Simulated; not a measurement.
Values are calculated unless marked as measured or tabulated.
Dynamic dipole polarisability and lines of the francium ion Fr8+, [Xe] 4f14 5d10 6s1. Level of theory: scalar-relativistic Kohn-Sham, LDA (Slater exchange, VWN5 correlation), spin-polarised, spherical densities, finite nucleus; open shells are filled with parallel spins first (spin-orbit coupling, left out, can overturn this in heavy ions); Fermi nuclear charge, rms radius of each element as measured or else 0.836 A^(1/3) + 0.57 fm (a radial shooting solver on a logarithmic mesh with Libxc functionals). Time-dependent linear response with the Hartree and adiabatic LDA kernel, continuum included through the Sternheimer equations, no spin-orbit coupling, so fine structure and intercombination lines are absent. Lines are the poles of the dipole polarisability below minus the highest occupied eigenvalue, found on a grid refined at the orbital gaps; the lowest seven at most are given, and weak or close lines can be missed. The first line takes the name of the lowest orbital gap if no other gap lies below it; otherwise a line is named after a gap within 0.6 % of it, if that gap stands alone.

| photon energy (eV) | alpha (bohr^3) |
|---|---|
| 0 | 2.578 |
| 1.932 | 2.587 |
| 13.523 | 3.235 |
| 25.114 | -5.447 |
| 36.705 | 0.8948 |
| 48.296 | 1.779 |
| 59.886 | 4.992 |
| 71.477 | 1.822 |

Lines (eV, oscillator strength): 23.181 (53.48 nm, 6s-6p), f = 0.876; 61.784 (20.07 nm, unassigned), f = 1.21; 75.363 (16.45 nm, unassigned), f = 0.00209; 84.536 (14.67 nm, 6s-8p), f = 0.347; 86.578 (14.32 nm, unassigned), f = 0.792. Higher lines, where found, are left out when the end of the mesh affects them. Those listed give 60 % of the static polarisability (sum of f/w^2). Orbital energy gaps for comparison: 6s-6p 22.361 eV; 5d-6p 59.914 eV; 5d-6p down 60.791 eV; 6s-7p 65.943 eV; 5d-5f 76.840 eV. At laser wavelengths: 1550 nm 2.580, 1064 nm 2.581, 780 nm 2.584, 532 nm 2.591, 355 nm 2.608, 266 nm 2.633, 193 nm 2.686 bohr^3.

Run time: the run behind this took 17 s (wall time) on one thread (processor not recorded).
